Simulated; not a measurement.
Cost and result up the ladder for fac-CrBr3(THF)3 (C12H24Br3CrO3) (43 atoms). The state is a quartet with charge 0. Geometry: PBE-D4/def2-SVP.

```xyz
43

Br   -1.5416    0.1148    3.1100
Br    1.4705    1.9705    2.4514
Br   -1.6206    2.9410    0.8855
C     2.0869    0.5145   -0.7944
C     2.9325    1.3203   -1.7717
C     2.6822    2.7487   -1.2739
C     1.1956    2.7253   -0.9388
C    -1.5813    0.3418   -1.6230
C    -2.9181   -0.0672   -2.2274
C    -3.8830    0.3099   -1.0972
C    -3.1157   -0.1185    0.1481
C    -0.0632   -2.1696    0.7320
C     0.6992   -3.3648    1.2883
C     1.1247   -2.8327    2.6619
C     1.5079   -1.3902    2.3529
Cr   -0.3106    0.9222    1.1831
O     0.9113    1.3372   -0.5507
O    -1.6972    0.0205   -0.2083
O     0.6661   -1.0053    1.2119
H     1.7436   -0.4660   -1.1783
H     2.6140    0.3650    0.1716
H     3.9984    1.0203   -1.7442
H     2.5656    1.1927   -2.8123
H     3.2675    2.9406   -0.3514
H     2.9327    3.5300   -2.0173
H     0.9088    3.3798   -0.0957
H     0.5518    2.9590   -1.8137
H    -0.7049   -0.2024   -2.0257
H    -1.4092    1.4348   -1.7192
H    -3.1219    0.4597   -3.1803
H    -2.9460   -1.1598   -2.4252
H    -4.0390    1.4080   -1.0775
H    -4.8713   -0.1836   -1.1717
H    -3.3057    0.5089    1.0380
H    -3.2834   -1.1842    0.4139
H    -0.0997   -2.1173   -0.3736
H    -1.0972   -2.1238    1.1348
H     0.0677   -4.2734    1.3397
H     1.5857   -3.5966    0.6605
H     0.2638   -2.8465    3.3611
H     1.9581   -3.3993    3.1206
H     1.3096   -0.6806    3.1767
H     2.5656   -1.2835    2.0298
```

The program on 2 threads of AMD EPYC 7R13 on a shared host and a share (18 GiB) of an NVIDIA H100 80GB HBM3. Times are rough, and most runs start from the orbitals of an earlier one. PBE0-D4/def2-TZVP serves as the yardstick here, not as an exact answer. Differences are given only for rows in sets of like size (and for xTB, whose basis is part of the method), since another set adds its own error. Binding counts from free atoms at the same level (Br doublet, C triplet, Cr septet, O triplet, H doublet; other spins of the atoms weren't run), without zero-point energy or a counterpoise term.

Correlated methods freeze 47 core orbitals; core or outer-core shells of Br, Cr are correlated, in sets that lack core-valence functions. The rows differ in basis, and correlated rows in double-zeta sets carry the largest basis error. Single mean-field runs in def2-SVP, def2-TZVP are fitted with def2-universal-jkfit. No other spin state of charge 0 was run. Another isomer (quartet) lies 0.16 eV lower at PBE0-D4/def2-TZVP; other spin states weren't run for this one.

Correlated methods converge slowly with the basis, most of all in double-zeta sets.

```csv
level,functions,wall time
HF/STO-3G,171,3.4 s
PBE-D4/def2-SVP,457,5.5 s
PBE0-D4/def2-SVP,457,9 s
MP2/def2-SVP,457,11 s
PBE-D4/def2-TZVP (with forces),798,12 s
PBE0-D4/def2-TZVP,798,13 s
r2SCAN-D4/def2-TZVP,798,14 s
BHLYP-D4/def2-TZVP,798,29 s
```

Q: Estimate what each level gives for the binding energy per atom (eV).

A: 
| level | binding energy per atom (eV) | difference from PBE0-D4/def2-TZVP (eV) |
| --- | --- | --- |
| HF/STO-3G | 3.87 | – |
| PBE-D4/def2-SVP | 4.26 | – |
| PBE0-D4/def2-SVP | 4.18 | – |
| MP2/def2-SVP | 3.99 | – |
| PBE-D4/def2-TZVP (with forces) | 4.20 | 0.08 |
| PBE0-D4/def2-TZVP | 4.12 | 0.00 |
| r2SCAN-D4/def2-TZVP | 4.11 | -0.01 |
| BHLYP-D4/def2-TZVP | 3.97 | -0.15 |
